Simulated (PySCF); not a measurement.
Highest occupied level (eV) of eight halogen compounds: PBE beside M06-2X, computed with PySCF for isolated molecules in the bases named; differences from unrounded values. The eight are the first of their class met in an unordered collection, after screening for sound electronic states; none was chosen by its value. Each molecule has one DFT geometry for both levels.

```
molecule                                                  basis  M06-2X    PBE  difference
----------------------------------------------------  ---------  ------  -----  ----------
C5H4F2O, SMILES C1(F)C[C@H](C(=O)C=1)F                def2-TZVP   -9.20    [?]         [?]
C3H3F3, SMILES F[C@H]1CC1(F)F                         def2-TZVP   -9.95  -6.85        3.09
C4H6F2, SMILES CC(C)=C(F)F                            def2-TZVP   -8.12    [?]         [?]
Se(Cl)(OMe) (CH3ClOSe), SMILES CO[Se]Cl               def2-TZVP   -7.98  -5.47        2.52
C₄HCl₂F, SMILES C#CC(F)=C(Cl)Cl                       def2-TZVP   -8.31  -6.02        2.29
C4H2BrCl, SMILES C#C/C=C(/Cl)Br                       def2-TZVP   -8.20  -6.03        2.17
2-chlorobuta-1,3-diene (C₄H₅Cl), SMILES C(=C)(Cl)C=C  def2-TZVP   -8.17  -6.03        2.14
C₄H₄Cl₂, SMILES C(/C(Cl)=C)=C/Cl                      def2-TZVP   -8.03    [?]         [?]
```

Task: What belongs in the gaps? (An estimate is asked for; the answer gives what the named calculation found.)

Result: 
- C₄H₄Cl₂, SMILES C(/C(Cl)=C)=C/Cl, PBE: -5.87
- C₄H₄Cl₂, SMILES C(/C(Cl)=C)=C/Cl, difference: 2.16
- C4H6F2, SMILES CC(C)=C(F)F, PBE: -5.57
- C4H6F2, SMILES CC(C)=C(F)F, difference: 2.55
- C5H4F2O, SMILES C1(F)C[C@H](C(=O)C=1)F, PBE: -5.93
- C5H4F2O, SMILES C1(F)C[C@H](C(=O)C=1)F, difference: 3.27

PBE lies below M06-2X in 0 and above it in 8 of the eight; the mean signed difference is 2.52 and the largest 3.27 eV.
